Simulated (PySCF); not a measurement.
PySCF input for C₂H₆BFO₂, SMILES C[C@@H](F)B(O)O, ωB97X/def2-TZVP. The structure is a stationary point at B3LYP-D3(BJ)/def2-SVP. The structure was generated by enumeration; whether it is a known compound was not checked. Other conformers were not sampled.

```python
import numpy as np
from pyscf import gto, scf, dft, lo
from pyscf.data import radii
from pyscf.prop.polarizability import rks as pol

mol = gto.M(
    atom='''
    C     1.70672705   -0.79652699    0.20569627
    C     0.48164758   -0.02476185    0.67175465
    F     0.82232489    1.34339770    0.76938808
    B    -0.77952820   -0.14164130   -0.30725701
    O    -1.27571329    0.98404716   -0.87044402
    O    -1.37065580   -1.32951523   -0.61079063
    H     1.48734949   -1.87554647    0.15176905
    H     2.02031541   -0.46558950   -0.79681891
    H     2.55302099   -0.65685017    0.89607805
    H     0.20932836   -0.35038959    1.69448588
    H    -0.76214764    1.74868988   -0.57026276
    H    -0.97044475   -2.09120956   -0.17828745
    ''',
    basis='def2-TZVP',
    charge=0,
    spin=0,
    max_memory=1600,
    verbose=4,
)
mf = dft.RKS(mol, xc='wb97x').density_fit(auxbasis='def2-universal-jkfit')
mf.grids.level = 3
mf.conv_tol = 1e-10
mf.max_cycle = 100
mf.kernel()
mf.analyze()

# [left out here: the lines that compute and print the populations, bond orders and multipoles]
```

Program output:

```
PySCF version 2.14.0

[INPUT] verbose = 4
[INPUT] num. atoms = 12
[INPUT] num. electrons = 48
[INPUT] charge = 0
[INPUT] spin (= nelec alpha-beta = 2S) = 0
[INPUT] symmetry False subgroup None
[INPUT] Mole.unit = angstrom
[INPUT] Symbol           X                Y                Z      unit          X                Y                Z       unit  Magmom
[INPUT]  1 C      1.706727050000  -0.796526990000   0.205696270000 AA    3.225246693887  -1.505217861924   0.388709615145 Bohr   0.0
[INPUT]  2 C      0.481647580000  -0.024761850000   0.671754650000 AA    0.910182014760  -0.046793114838   1.269432311403 Bohr   0.0
[INPUT]  3 F      0.822324890000   1.343397700000   0.769388080000 AA    1.553968827513   2.538653729371   1.453932754705 Bohr   0.0
[INPUT]  4 B     -0.779528200000  -0.141641300000  -0.307257010000 AA   -1.473094804375  -0.267663264927  -0.580631598753 Bohr   0.0
[INPUT]  5 O     -1.275713290000   0.984047160000  -0.870444020000 AA   -2.410748731568   1.859579626056  -1.644900804565 Bohr   0.0
[INPUT]  6 O     -1.370655800000  -1.329515230000  -0.610790630000 AA   -2.590164073047  -2.512419663138  -1.154227010151 Bohr   0.0
[INPUT]  7 H      1.487349490000  -1.875546470000   0.151769050000 AA    2.810683187612  -3.544269162195   0.286801938685 Bohr   0.0
[INPUT]  8 H      2.020315410000  -0.465589500000  -0.796818910000 AA    3.817842810138  -0.879836641473  -1.505769510774 Bohr   0.0
[INPUT]  9 H      2.553020990000  -0.656850170000   0.896078050000 AA    4.824510461366  -1.241266926174   1.693342100734 Bohr   0.0
[INPUT] 10 H      0.209328360000  -0.350389590000   1.694485880000 AA    0.395573270504  -0.662140361999   3.202114235143 Bohr   0.0
[INPUT] 11 H     -0.762147640000   1.748689880000  -0.570262760000 AA   -1.440250306084   3.304544949999  -1.077640435439 Bohr   0.0
[INPUT] 12 H     -0.970444750000  -2.091209560000  -0.178287450000 AA   -1.833874796522  -3.951813337472  -0.336914451947 Bohr   0.0

nuclear repulsion = 238.07518289238
[...]
MO #202 energy= 6.99024143352196   occ= 0
MO #203 energy= 7.00299126448318   occ= 0
MO #204 energy= 7.05196108561601   occ= 0
MO #205 energy= 7.07818688394972   occ= 0
MO #206 energy= 7.08472796581204   occ= 0
MO #207 energy= 7.2834643474257    occ= 0
MO #208 energy= 7.30433493422065   occ= 0
MO #209 energy= 7.31468308361172   occ= 0
MO #210 energy= 7.34546770148279   occ= 0
MO #211 energy= 7.47899698337821   occ= 0
MO #212 energy= 8.46698689760312   occ= 0
MO #213 energy= 8.50069164479155   occ= 0
MO #214 energy= 8.86832062015911   occ= 0
MO #215 energy= 8.90588168068331   occ= 0
MO #216 energy= 9.12149874505493   occ= 0
MO #217 energy= 15.946822318153    occ= 0
MO #218 energy= 22.3318313917041   occ= 0
MO #219 energy= 22.481691199473    occ= 0
MO #220 energy= 43.4770817428163   occ= 0
MO #221 energy= 43.6396797692322   occ= 0
MO #222 energy= 57.2659750040624   occ= 0
 ** Mulliken pop on meta-lowdin orthogonal AOs  **
 ** Mulliken pop  **
pop of  0 C 1s            1.99991
pop of  0 C 2s            1.02288
pop of  0 C 3s            0.00205
pop of  0 C 4s            0.00080
pop of  0 C 5s            0.00002
pop of  0 C 2px           1.06564
pop of  0 C 2py           1.09115
pop of  0 C 2pz           1.12892
pop of  0 C 3px           0.00271
pop of  0 C 3py           0.00358
pop of  0 C 3pz           0.00200
pop of  0 C 4px           0.00033
pop of  0 C 4py           0.00026
pop of  0 C 4pz           0.00027
pop of  0 C 3dxy          0.00118
pop of  0 C 3dyz          0.00042
pop of  0 C 3dz^2         0.00129
pop of  0 C 3dxz          0.00115
pop of  0 C 3dx2-y2       0.00111
pop of  0 C 4dxy          0.00009
pop of  0 C 4dyz          0.00010
pop of  0 C 4dz^2         0.00014
pop of  0 C 4dxz          0.00030
pop of  0 C 4dx2-y2       0.00038
pop of  0 C 4f-3          0.00046
pop of  0 C 4f-2          0.00008
pop of  0 C 4f-1          0.00034
pop of  0 C 4f+0          0.00027
pop of  0 C 4f+1          0.00042
pop of  0 C 4f+2          0.00028
pop of  0 C 4f+3          0.00020
pop of  1 C 1s            1.99992
pop of  1 C 2s            0.99004
pop of  1 C 3s            0.00315
pop of  1 C 4s            0.00045
pop of  1 C 5s            0.00004
pop of  1 C 2px           1.09113
pop of  1 C 2py           0.66507
pop of  1 C 2pz           1.14750
pop of  1 C 3px           0.00294
pop of  1 C 3py           0.00581
pop of  1 C 3pz           0.00360
pop of  1 C 4px           0.00018
pop of  1 C 4py           0.00025
pop of  1 C 4pz           0.00036
pop of  1 C 3dxy          0.00285
pop of  1 C 3dyz          0.00338
pop of  1 C 3dz^2         0.00121
pop of  1 C 3dxz          0.00141
pop of  1 C 3dx2-y2       0.00210
pop of  1 C 4dxy          0.00034
pop of  1 C 4dyz          0.00021
pop of  1 C 4dz^2         0.00040
pop of  1 C 4dxz          0.00018
pop of  1 C 4dx2-y2       0.00037
pop of  1 C 4f-3          0.00038
pop of  1 C 4f-2          0.00019
pop of  1 C 4f-1          0.00027
pop of  1 C 4f+0          0.00032
pop of  1 C 4f+1          0.00032
pop of  1 C 4f+2          0.00027
pop of  1 C 4f+3          0.00030
pop of  2 F 1s            1.99997
pop of  2 F 2s            1.85452
pop of  2 F 3s            0.00385
pop of  2 F 4s            0.00040
pop of  2 F 5s            0.00002
pop of  2 F 2px           1.94074
pop of  2 F 2py           1.56850
pop of  2 F 2pz           1.96690
pop of  2 F 3px           0.00356
pop of  2 F 3py           0.00123
pop of  2 F 3pz           0.00379
pop of  2 F 4px           0.00019
pop of  2 F 4py           0.00020
pop of  2 F 4pz           0.00014
pop of  2 F 3dxy          0.00118
pop of  2 F 3dyz          0.00084
pop of  2 F 3dz^2         0.00084
pop of  2 F 3dxz          0.00013
pop of  2 F 3dx2-y2       0.00204
pop of  2 F 4dxy          0.00010
pop of  2 F 4dyz          0.00007
pop of  2 F 4dz^2         0.00009
pop of  2 F 4dxz          0.00001
pop of  2 F 4dx2-y2       0.00020
pop of  2 F 4f-3          0.00007
pop of  2 F 4f-2          0.00001
pop of  2 F 4f-1          0.00005
pop of  2 F 4f+0          0.00002
pop of  2 F 4f+1          0.00001
pop of  2 F 4f+2          0.00002
pop of  2 F 4f+3          0.00006
pop of  3 B 1s            1.99968
pop of  3 B 2s            0.68210
pop of  3 B 3s            0.00618
pop of  3 B 4s            0.00040
pop of  3 B 5s            0.00118
pop of  3 B 2px           0.62607
pop of  3 B 2py           0.60488
pop of  3 B 2pz           0.56138
pop of  3 B 3px           0.01142
pop of  3 B 3py           0.01119
pop of  3 B 3pz           0.00847
pop of  3 B 4px           0.00077
pop of  3 B 4py           0.00326
pop of  3 B 4pz           0.00059
pop of  3 B 3dxy          0.00455
pop of  3 B 3dyz          0.00585
pop of  3 B 3dz^2         0.00125
pop of  3 B 3dxz          0.00145
pop of  3 B 3dx2-y2       0.00294
pop of  3 B 4dxy          0.00094
pop of  3 B 4dyz          0.00055
pop of  3 B 4dz^2         0.00043
pop of  3 B 4dxz          0.00072
pop of  3 B 4dx2-y2       0.00047
pop of  3 B 4f-3          0.00052
pop of  3 B 4f-2          0.00054
pop of  3 B 4f-1          0.00053
pop of  3 B 4f+0          0.00038
pop of  3 B 4f+1          0.00029
pop of  3 B 4f+2          0.00062
pop of  3 B 4f+3          0.00052
pop of  4 O 1s            1.99996
pop of  4 O 2s            1.56013
pop of  4 O 3s            0.00312
pop of  4 O 4s            0.00106
pop of  4 O 5s            0.00003
pop of  4 O 2px           1.73436
pop of  4 O 2py           1.42437
pop of  4 O 2pz           1.76014
pop of  4 O 3px           0.00326
pop of  4 O 3py           0.00562
pop of  4 O 3pz           0.00254
pop of  4 O 4px           0.00053
pop of  4 O 4py           0.00035
pop of  4 O 4pz           0.00043
pop of  4 O 3dxy          0.00314
pop of  4 O 3dyz          0.00217
pop of  4 O 3dz^2         0.00230
pop of  4 O 3dxz          0.00350
pop of  4 O 3dx2-y2       0.00132
pop of  4 O 4dxy          0.00017
pop of  4 O 4dyz          0.00015
pop of  4 O 4dz^2         0.00019
pop of  4 O 4dxz          0.00033
pop of  4 O 4dx2-y2       0.00016
pop of  4 O 4f-3          0.00010
pop of  4 O 4f-2          0.00008
pop of  4 O 4f-1          0.00011
pop of  4 O 4f+0          0.00025
pop of  4 O 4f+1          0.00006
pop of  4 O 4f+2          0.00017
pop of  4 O 4f+3          0.00045
pop of  5 O 1s            1.99996
pop of  5 O 2s            1.55612
pop of  5 O 3s            0.00307
pop of  5 O 4s            0.00098
pop of  5 O 5s            0.00002
pop of  5 O 2px           1.76101
pop of  5 O 2py           1.41705
pop of  5 O 2pz           1.74978
pop of  5 O 3px           0.00311
pop of  5 O 3py           0.00590
pop of  5 O 3pz           0.00302
pop of  5 O 4px           0.00041
pop of  5 O 4py           0.00033
pop of  5 O 4pz           0.00036
pop of  5 O 3dxy          0.00306
pop of  5 O 3dyz          0.00197
pop of  5 O 3dz^2         0.00218
pop of  5 O 3dxz          0.00325
pop of  5 O 3dx2-y2       0.00146
pop of  5 O 4dxy          0.00021
pop of  5 O 4dyz          0.00010
pop of  5 O 4dz^2         0.00020
pop of  5 O 4dxz          0.00029
pop of  5 O 4dx2-y2       0.00016
pop of  5 O 4f-3          0.00012
pop of  5 O 4f-2          0.00010
pop of  5 O 4f-1          0.00014
pop of  5 O 4f+0          0.00023
pop of  5 O 4f+1          0.00006
pop of  5 O 4f+2          0.00018
pop of  5 O 4f+3          0.00047
pop of  6 H 1s            0.88388
pop of  6 H 2s            0.00335
pop of  6 H 3s            0.00194
pop of  6 H 2px           0.00004
pop of  6 H 2py           0.00090
pop of  6 H 2pz           0.00004
pop of  7 H 1s            0.87559
pop of  7 H 2s            0.00405
pop of  7 H 3s            0.00225
pop of  7 H 2px           0.00013
pop of  7 H 2py           0.00009
pop of  7 H 2pz           0.00065
pop of  8 H 1s            0.87212
pop of  8 H 2s            0.00436
pop of  8 H 3s            0.00227
pop of  8 H 2px           0.00051
pop of  8 H 2py           0.00004
pop of  8 H 2pz           0.00028
pop of  9 H 1s            0.87969
pop of  9 H 2s            0.00457
pop of  9 H 3s            0.00238
pop of  9 H 2px           0.00011
pop of  9 H 2py           0.00023
pop of  9 H 2pz           0.00100
pop of  10 H 1s           0.62230
pop of  10 H 2s           0.00805
pop of  10 H 3s           0.00614
pop of  10 H 2px          0.00124
pop of  10 H 2py          0.00090
pop of  10 H 2pz          0.00133
pop of  11 H 1s           0.63368
pop of  11 H 2s           0.00689
pop of  11 H 3s           0.00597
pop of  11 H 2px          0.00132
pop of  11 H 2py          0.00090
pop of  11 H 2pz          0.00142
 [note: PySCF takes these on meta-Lowdin orbitals]
 ** Mulliken atomic charges  **
charge of    0C =     -0.32875
charge of    1C =      0.07508
charge of    2F =     -0.34973
charge of    3B =      0.45987
charge of    4O =     -0.51057
charge of    5O =     -0.51528
charge of    6H =      0.10985
charge of    7H =      0.11724
charge of    8H =      0.12043
charge of    9H =      0.11201
charge of   10H =      0.36003
charge of   11H =      0.34982
Dipole moment(X, Y, Z, Debye):  1.84843, -1.84740,  1.49057
Mulliken charges [-0.3345  0.0395 -0.2691  0.2601 -0.4079 -0.4224  0.0969  0.1326  0.136
  0.1005  0.3426  0.3258] spin [0. 0. 0. 0. 0. 0. 0. 0. 0. 0. 0. 0.]
lowdin charges [-0.2774 -0.2841  0.075  -0.8929  0.2088  0.2006  0.1284  0.1326  0.1267
  0.1552  0.2186  0.2086] spin [0. 0. 0. 0. 0. 0. 0. 0. 0. 0. 0. 0.]
meta_lowdin charges [-0.3287  0.0751 -0.3497  0.4599 -0.5106 -0.5153  0.1099  0.1172  0.1204
  0.112   0.36    0.3498] spin [0. 0. 0. 0. 0. 0. 0. 0. 0. 0. 0. 0.]
IAO charges [-0.4115  0.0088 -0.351   0.5355 -0.5505 -0.5517  0.1367  0.1463  0.1502
  0.1415  0.3771  0.3688] spin [0. 0. 0. 0. 0. 0. 0. 0. 0. 0. 0. 0.]
bond order C1-C2: Mayer 0.965, Wiberg (Lowdin) 1.256
bond order C1-F3: Mayer -0.016, Wiberg (Lowdin) 0.104
bond order C2-F3: Mayer 0.933, Wiberg (Lowdin) 1.505
bond order C1-B4: Mayer 0.017, Wiberg (Lowdin) 0.189
bond order C2-B4: Mayer 0.996, Wiberg (Lowdin) 1.083
bond order F3-B4: Mayer 0.008, Wiberg (Lowdin) 0.144
bond order C2-O5: Mayer 0.003, Wiberg (Lowdin) 0.109
bond order B4-O5: Mayer 1.351, Wiberg (Lowdin) 2.018
bond order B4-O6: Mayer 1.307, Wiberg (Lowdin) 1.981
bond order C1-H7: Mayer 0.960, Wiberg (Lowdin) 0.889
bond order C1-H8: Mayer 0.967, Wiberg (Lowdin) 0.895
bond order C1-H9: Mayer 0.979, Wiberg (Lowdin) 0.901
bond order C2-H10: Mayer 0.963, Wiberg (Lowdin) 0.806
bond order B4-H10: Mayer 0.008, Wiberg (Lowdin) 0.110
bond order B4-H11: Mayer 0.018, Wiberg (Lowdin) 0.155
bond order O5-H11: Mayer 0.853, Wiberg (Lowdin) 0.918
bond order B4-H12: Mayer 0.020, Wiberg (Lowdin) 0.148
bond order O6-H12: Mayer 0.877, Wiberg (Lowdin) 0.949
dipole / D [ 1.8484 -1.8474  1.4906] traceless quadrupole (Buckingham) / D A [[-5.9285 -2.6934 -5.9921]
 [-2.6934  7.1853 -3.7883]
 [-5.9921 -3.7883 -1.2568]]
ESP charges [-0.5061  0.2578 -0.2952  0.405  -0.5399 -0.5517  0.1211  0.161   0.1532
  0.0317  0.3844  0.3787]
Isotropic polarizability 45.2044577626
Polarizability anisotropy 7.17873629747
 [note: both in bohr^3. This anisotropy is formed from the diagonal elements alone (xx 46.22, yy 48.75, zz 40.65), so it depends on the axes; the rotation-invariant anisotropy also includes xy -0.95, xz 3.28, yz -0.93 and is larger]
```

The calculation finished and met its thresholds.
